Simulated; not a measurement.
Pd, 46 electrons, occupied as [Kr] 4d10.

Calculated with a radial shooting solver on a logarithmic mesh with Libxc functionals: Dirac Kohn-Sham, exchange-only LDA, spin-unpolarised, spherical densities, point nucleus.

Energy parts (hartree):
part                    energy
total              -5037.82986
kinetic             5263.93076
electron-nucleus  -12223.56059
Hartree             2056.77209
exchange            -134.97211

Orbitals (lengths in bohr, moments of r in powers of bohr; r(max) is where P^2 peaks):
| orbital | occ. | eigenvalue (hartree) | r(max) | <r> | <r^2> |
|---|---|---|---|---|---|
| 1s1/2 | 2 | -886.3849 | 0.02068 | 0.03188 | 0.001374 |
| 2s1/2 | 2 | -129.3633 | 0.1171 | 0.1381 | 0.02255 |
| 2p1/2 | 2 | -120.0603 | 0.09052 | 0.1172 | 0.01687 |
| 2p3/2 | 4 | -114.2121 | 0.09470 | 0.1222 | 0.01820 |
| 3s1/2 | 2 | -23.26450 | 0.3424 | 0.3798 | 0.1652 |
| 3p1/2 | 2 | -19.58933 | 0.3287 | 0.3717 | 0.1608 |
| 3p3/2 | 4 | -18.57005 | 0.3386 | 0.3826 | 0.1701 |
| 3d3/2 | 4 | -12.03699 | 0.2803 | 0.3560 | 0.1514 |
| 3d5/2 | 6 | -11.83358 | 0.2832 | 0.3595 | 0.1542 |
| 4s1/2 | 2 | -3.09476 | 0.8504 | 0.9460 | 1.016 |
| 4p1/2 | 2 | -1.95730 | 0.8917 | 1.022 | 1.200 |
| 4p3/2 | 4 | -1.79207 | 0.9173 | 1.055 | 1.280 |
| 4d3/2 | 4 | -0.12692 | 1.093 | 1.589 | 3.262 |
| 4d5/2 | 6 | -0.11095 | 1.106 | 1.629 | 3.458 |

The highest occupied level is 4d5/2 at -3.019 eV. Summed over all electrons, <r^2> = 46.36 bohr^2, which gives a Langevin (diamagnetic) susceptibility term of -36.7 x 10^-6 cm^3/mol. The density falls to 0.001 e/bohr^3 at r = 4.14 bohr.

Time and hardware: the run behind this took 0.12 s (wall time) on one thread (processor not recorded).
